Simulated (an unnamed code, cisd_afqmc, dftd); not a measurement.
System: C2H4Cl2, charge 0, singlet. C2H4Cl2 (SMILES ClCCCl).
B3LYP-D3(BJ)/def2-TZVP minimum from the unnamed code:
```
C
H 1 1.0861
H 1 1.0861 2 109.78
C 1 1.5101 2 111.60 3 124.28
H 4 1.0861 1 111.60 2 -180.00
H 4 1.0861 5 109.78 1 124.28
Cl 4 1.8043 5 107.27 6 116.24
Cl 1 1.8043 2 107.27 3 -116.24
```

Wanted: enthalpy of formation at 298 K (by atomisation, with harmonic B3LYP-D3(BJ) thermal terms and the atoms' measured values of the G2/97 table; no spin-orbit terms), in kcal/mol. Radicals and triplets start from unrestricted determinants; spin-orbit coupling is neglected. Cores are frozen in correlated methods. Rows without X2C or -DK are non-relativistic. The Monte Carlo rows (phaseless AFQMC, CISD trial, step 0.005/hartree) carry one-sigma bars that omit the constraint's bias. Outlying blocks are dropped, and bars are widened where a walk drifts. Over all cases where full CI ran beside it in this data, AFQMC minus full CI had a median of +0.1 mEh and passed +0.4 mEh in a tenth of the cases. CBS(X,Y): correlation extrapolated as X^-3, Hartree-Fock from the larger set. A bracket is a step between two methods taken in the basis named. Functionals run without relativity, which enters their misses. Double hybrids freeze cores in their MP2 part. 'core' is core correlation in cc-pwCVTZ (1s frozen past Ne), 'X2C' scalar relativity in cc-pVTZ-DK, both at CCSD(T). For partners of very few electrons the exact lower level stands in for a higher one.

Measured: -31.1 kcal/mol, -130.1 kJ/mol (Active Thermochemical Tables 1.112 (ions: stationary electron), as tabulated in the package chemicals); atomic spin-orbit terms, which the calculations lack, would raise the computed values.

```json
[
 {"level": "PBE-D4/def2-TZVPD", "program": "unnamed code + dftd4", "enthalpy of formation at 298 K (kcal/mol)": "-49.4", "error against that value": "-18.3"},
 {"level": "r2SCAN-D3(BJ)/def2-TZVPD", "program": "unnamed code + dftd3", "enthalpy of formation at 298 K (kcal/mol)": "-35.4", "error against that value": "-4.3"},
 {"level": "r2SCAN-D4/def2-TZVPD", "program": "unnamed code + dftd4", "enthalpy of formation at 298 K (kcal/mol)": "-35.2", "error against that value": "-4.1"},
 {"level": "B3LYP-D3(BJ)/def2-TZVPD", "program": "unnamed code + dftd3", "enthalpy of formation at 298 K (kcal/mol)": "-30.2", "error against that value": "0.9"},
 {"level": "CAM-B3LYP-D3(BJ)/def2-TZVPD", "program": "unnamed code + dftd3", "enthalpy of formation at 298 K (kcal/mol)": "-30.7", "error against that value": "0.4"},
 {"level": "CAM-B3LYP-D4/def2-TZVPD", "program": "unnamed code + dftd4", "enthalpy of formation at 298 K (kcal/mol)": "-30.7", "error against that value": "0.4"},
 {"level": "B2GP-PLYP-D3(BJ)/def2-TZVPD", "program": "unnamed code + dftd3", "enthalpy of formation at 298 K (kcal/mol)": "-23.8", "error against that value": "7.3"},
 {"level": "CCSD/cc-pV(T+d)Z", "program": "unnamed code", "enthalpy of formation at 298 K (kcal/mol)": "-3.7", "error against that value": "27.4"},
 {"level": "CCSD/cc-pV(Q+d)Z", "program": "unnamed code", "enthalpy of formation at 298 K (kcal/mol)": "-13.6", "error against that value": "17.5"},
 {"level": "CCSD(T)/cc-pV(T+d)Z", "program": "unnamed code", "enthalpy of formation at 298 K (kcal/mol)": "-14.6", "error against that value": "16.5"},
 {"level": "CCSD(T)/CBS(cc-pV(T+d)Z,cc-pV(Q+d)Z)", "program": "unnamed code", "enthalpy of formation at 298 K (kcal/mol)": "-32.6", "error against that value": "-1.5"},
 {"level": "CCSDT(Q)/cc-pV(D+d)Z", "program": "unnamed code", "enthalpy of formation at 298 K (kcal/mol)": "18.0", "error against that value": "49.1"},
 {"level": "AFQMC/CISD/cc-pV(T+d)Z", "program": "cisd_afqmc", "enthalpy of formation at 298 K (kcal/mol)": "-15.5 ± 0.3", "error against that value": "15.6"},
 {"level": "CCSD(T)/CBS(cc-pV(T+d)Z,cc-pV(Q+d)Z) + [AFQMC/CISD - CCSD(T)]/cc-pV(T+d)Z + core + X2C", "program": "unnamed code + cisd_afqmc", "enthalpy of formation at 298 K (kcal/mol)": "-35.3 ± 0.3", "error against that value": "-4.2"},
 {"level": "CCSD(T)/CBS(cc-pV(T+d)Z,cc-pV(Q+d)Z) + [CCSDT(Q) - CCSD(T)]/cc-pV(D+d)Z + core + X2C", "program": "unnamed code", "enthalpy of formation at 298 K (kcal/mol)": "-34.8", "error against that value": "-3.7"}
]
```

The highest level lies far from the tabulated value, which was not checked at its source: another state or conformer, missing terms or a fault of the table are possible.
